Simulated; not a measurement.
C4H10BF, SMILES `CCB(F)CC`, relaxed with RKS PBE0-D4/def2-TZVP in the Gaussian-basis code of the program from a PBE-D4/def2-SVP geometry. The force threshold is 0.005 eV/Å; the program also tests the step.

Charge 0, multiplicity 1.

Start:

```xyz
16

C    -0.654    0.322    2.063
C    -0.315    1.102    0.776
B     0.892    0.467   -0.021
F     2.077    0.409    0.624
C     0.803   -0.126   -1.480
C    -0.202   -1.292   -1.572
H     0.231    0.228    2.725
H    -1.004   -0.706    1.834
H    -1.456    0.817    2.648
H    -0.015    2.140    1.050
H    -1.217    1.199    0.136
H     0.464    0.693   -2.156
H     1.803   -0.444   -1.842
H     0.112   -2.152   -0.945
H    -1.214   -0.990   -1.230
H    -0.306   -1.666   -2.611
```

```json
{"step": "1", "energy (eV)": "-7700.7230", "largest force (eV/Å)": "0.490", "largest move (Å)": "0.000"}
{"step": "2", "energy (eV)": "-7700.7747", "largest force (eV/Å)": "0.184", "largest move (Å)": "0.022"}
{"step": "3", "energy (eV)": "-7700.7785", "largest force (eV/Å)": "0.175", "largest move (Å)": "0.018"}
{"step": "4", "energy (eV)": "-7700.7799", "largest force (eV/Å)": "0.046", "largest move (Å)": "0.017"}
{"step": "5", "energy (eV)": "-7700.7801", "largest force (eV/Å)": "0.017", "largest move (Å)": "0.005"}
{"step": "6", "energy (eV)": "-7700.7802", "largest force (eV/Å)": "0.011", "largest move (Å)": "0.012"}
{"step": "7", "energy (eV)": "-7700.7808", "largest force (eV/Å)": "0.028", "largest move (Å)": "0.072"}
{"step": "8", "energy (eV)": "-7700.7811", "largest force (eV/Å)": "0.059", "largest move (Å)": "0.060"}
{"step": "9", "energy (eV)": "-7700.7816", "largest force (eV/Å)": "0.069", "largest move (Å)": "0.028"}
{"step": "10", "energy (eV)": "-7700.7823", "largest force (eV/Å)": "0.120", "largest move (Å)": "0.111"}
{"step": "11", "energy (eV)": "-7700.7826", "largest force (eV/Å)": "0.111", "largest move (Å)": "0.017"}
{"step": "14 (rejected)", "energy (eV)": "-7700.7836", "largest force (eV/Å)": "0.220", "largest move (Å)": "0.198"}
{"step": "17", "energy (eV)": "-7700.7895", "largest force (eV/Å)": "0.128", "largest move (Å)": "0.052"}
{"step": "20", "energy (eV)": "-7700.7936", "largest force (eV/Å)": "0.152", "largest move (Å)": "0.013"}
{"step": "23", "energy (eV)": "-7700.8022", "largest force (eV/Å)": "0.035", "largest move (Å)": "0.076"}
{"step": "26", "energy (eV)": "-7700.8052", "largest force (eV/Å)": "0.125", "largest move (Å)": "0.046"}
{"step": "29", "energy (eV)": "-7700.8086", "largest force (eV/Å)": "0.082", "largest move (Å)": "0.062"}
{"step": "32", "energy (eV)": "-7700.8104", "largest force (eV/Å)": "0.200", "largest move (Å)": "0.159"}
{"step": "35", "energy (eV)": "-7700.8133", "largest force (eV/Å)": "0.206", "largest move (Å)": "0.196"}
{"step": "38", "energy (eV)": "-7700.8187", "largest force (eV/Å)": "0.046", "largest move (Å)": "0.100"}
{"step": "41", "energy (eV)": "-7700.8255", "largest force (eV/Å)": "0.115", "largest move (Å)": "0.018"}
{"step": "44", "energy (eV)": "-7700.8341", "largest force (eV/Å)": "0.287", "largest move (Å)": "0.127"}
{"step": "47", "energy (eV)": "-7700.8367", "largest force (eV/Å)": "0.004", "largest move (Å)": "0.026"}
{"step": "50", "energy (eV)": "-7700.8370", "largest force (eV/Å)": "0.003", "largest move (Å)": "0.011"}
```

End:

```xyz
16

C    -0.289    0.866    2.483
C    -0.420    1.026    0.974
B     0.021   -0.198    0.100
F     0.143   -1.387    0.700
C     0.327   -0.114   -1.434
C     0.346   -1.432   -2.198
H     0.754    0.732    2.779
H    -0.836   -0.011    2.837
H    -0.673    1.738    3.018
H     0.100    1.925    0.623
H    -1.472    1.211    0.705
H    -0.358    0.605   -1.900
H     1.311    0.377   -1.507
H     1.053   -2.136   -1.754
H    -0.635   -1.913   -2.183
H     0.627   -1.291   -3.244
```

Hardware: 4 threads of an Intel Xeon 6975P-C on a shared host. Wall time 2.6 min, peak host memory 0.84 GiB.
